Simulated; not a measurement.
V3+, configuration [Ar] 3d2 (the NIST ground configuration).

Method: scalar-relativistic Kohn-Sham, LDA (Slater exchange, Perdew-Wang correlation), spin-unpolarised, spherical densities, finite nucleus; Fermi nuclear charge, rms radius 3.6002 fm; computed with a radial shooting solver on a logarithmic mesh with Libxc functionals.

Energy parts (hartree):
| part | energy |
|---|---|
| total | -945.16169 |
| kinetic | 953.48583 |
| electron-nucleus | -2226.67612 |
| Hartree | 370.25702 |
| exchange-correlation | -42.22841 |

Orbitals (lengths in bohr, moments of r in powers of bohr; r(max) is where P^2 peaks):
orbital  occ.  eigenvalue (hartree)      <r>   r(max)
1s          2             -197.9249  0.06657  0.04358
2s          2             -23.37702   0.3091   0.2562
2p          6             -19.76508   0.2745   0.2081
3s          2              -3.80168   0.9388   0.8162
3p          6              -2.83975   0.9944   0.8377
3d          2              -1.36773    1.176   0.8477

The highest occupied level is 3d at -37.218 eV. The electron density at the nucleus is 9881 e/bohr^3 (large components only). The density falls to 0.001 e/bohr^3 at r = 2.79 bohr. For comparison, the ionisation energy in NIST's Atomic Spectra Database is 46.709 eV (measured). In exact Kohn-Sham theory the highest level is minus the ionisation energy, but local and semilocal functionals leave it too shallow, through self-interaction and a potential that decays too fast; potentials with the right tail come closer. Summed over all electrons, <r^2> = 13.21 bohr^2, which gives a Langevin (diamagnetic) susceptibility term of -10.5 x 10^-6 cm^3/mol.

Beside tabulated values, note that spin-unpolarised runs miss the spin-polarisation part of the exchange energy of open shells.

Run time: the calculation behind this needed 0.09 s (wall time) on one thread (processor not recorded).
